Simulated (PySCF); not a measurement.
# Identify the compound

Molecular formula: C8H11NSi. Simulated spectra:

1H NMR (300 MHz, computed): δ 8.00 (s, 1H), 6.72 (m, 1H), 4.87 (m, 1H), 4.53 (m, 1H), 3.90 (s, 3H), 2.49 (m, 1H), 1.41 (d, 3H).

13C{1H} NMR (computed): δ 159.2 (C), 153.0 (CH), 148.4 (CH), 102.1 (C), 93.4 (C), 53.3 (CH3), 36.0 (CH), 19.5 (CH3).

A single conformation, no relativistic terms, no solvent, equivalent nuclei averaged. Geometry: GFN2-xTB; σ from GIAO-PBE0/pcSseg-1; PySCF.

Shifts are taken against calculated references (same method and geometry level): 1H (31.72 ppm) and 13C (186.93 ppm) vs TMS.

Problem. Which candidate is it?
A. C/N=C/C#CC1=C[SiH2][C@H]1C
B. C/C=C(\[SiH3])c1ccccn1
C. C=CC/C=C/C(C#N)=C\[SiH3]
D. N#CCC1=C[SiH2][C@H]2C[C@@H]1C2

Solution. A. 

Rings plus π bonds: 5 (1 ring in the answer). 8 carbon signals for 8 carbons: no two carbons are equivalent. Carbon types of the structure: 3 × C, 3 × CH, 2 × CH3, leaving 2 H on heteroatoms. δC 159.2: fully substituted alkene carbon; the olefinic region. δC 153.0: alkene CH; the olefinic region. δC 148.4: C=N carbon. δC 102.1, 93.4: alkyne carbon; the triple bond shields along its axis, which puts it between sp3 and sp2 carbons. δC 53.3: methyl carbon bonded to N; the inductive effect lowers its shielding.

The others: N#CCC1=C[SiH2][C@H]2C[C@@H]1C2 would give 7 carbon signals, not 8; C/C=C(\[SiH3])c1ccccn1 has carbons computed at 164.3, 152.7, 151.3, 144.9, 142.3, 125.9, 120.2, 23.5, with a different DEPT pattern; C=CC/C=C/C(C#N)=C\[SiH3] would give 8 signals for carbon-bound and other non-exchanging H, not 7.

Shifts are as computed. Against solution values, carbons near 30 ppm lie about +3 ppm off and those near 130 ppm about +5 ppm. Of 1211 compounds with measured shifts, 218 miss one by over three times the rms of a fit or turn the order of signals round; such compounds aren't used in these exercises. No couplings were computed; multiplicities are counted from neighbouring protons, with m where these are inequivalent, close in shift, in a saturated or five-membered ring or joined by F or P, and br s for small geminal =CH2 splittings.

Cost: 4 timed runs behind this (PBE0/pcSseg-1 NMR shielding; inputs of 21 atoms) took 62 s to 3.4 min of wall time each, on one thread of various Arm Neoverse and Intel Xeon processors. The hosts were shared with other jobs, which can slow a run.
